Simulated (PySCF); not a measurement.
NICS in one family of compounds.

Probes without a nucleus sit at each ring's centroid and 1 Å off its mean plane on both sides; NICS is minus the shielding there, NICSzz its component along the normal. Level: GIAO PBE0/pcSseg-1 (PySCF, non-relativistic, gas phase) on the GFN2-xTB geometries, one conformer each. Atom numbers follow the mapped SMILES.

Question: Order these rings by mean NICS(1)zz, lowest (most negative) first (ppm).
A. ring C2–C3–C4–C5–N6–C7 in `[NH2:1][c:2]1[cH:3][cH:4][cH:5][n:6][c:7]1[SiH2:8][CH2:9][Cl:10]`
B. ring C4–N5–C6–C7–C8–N9 in `[Cl:1][CH2:2][SiH2:3][c:4]1[n:5][cH:6][cH:7][cH:8][n:9]1`
C. ring C4–C5–C6–C7–C8–N9 in `[F:1][CH2:2][SiH2:3][c:4]1[cH:5][cH:6][cH:7][cH:8][n:9]1`

Answer: C (-28.3), B (-27.0), A (-24.4).

```csv
SMILES,ring,NICS(0),NICS(1),NICS(1)zz,HOMA,rms pucker (Å),ring atoms with four or more neighbours
FC[SiH2]c1ccccn1,6-membered ring with N; formal bonds all aromatic,-6.7,-11.2,-28.3,1.00,0.00,0
ClC[SiH2]c1ncccn1,6-membered ring with 2 N; formal bonds all aromatic,-5.4,-10.8,-27.0,0.99,0.00,0
Nc1cccnc1[SiH2]CCl,6-membered ring with N; formal bonds all aromatic,-6.6,-10.1,-24.4,0.97,0.00,0
```

NICS(0) gives another order. The isotropic NICS(1) gives the same order. HOMA uses Krygowski's 1993 parameters. NICS(1) and NICS(1)zz are means over the two faces.

Cost: 3 timed runs behind this (PBE0/pcSseg-1 NMR shielding; inputs of 16 to 19 atoms) took 56 to 94 s of wall time each, on one thread of Arm Neoverse N1. The hosts were shared with other jobs.
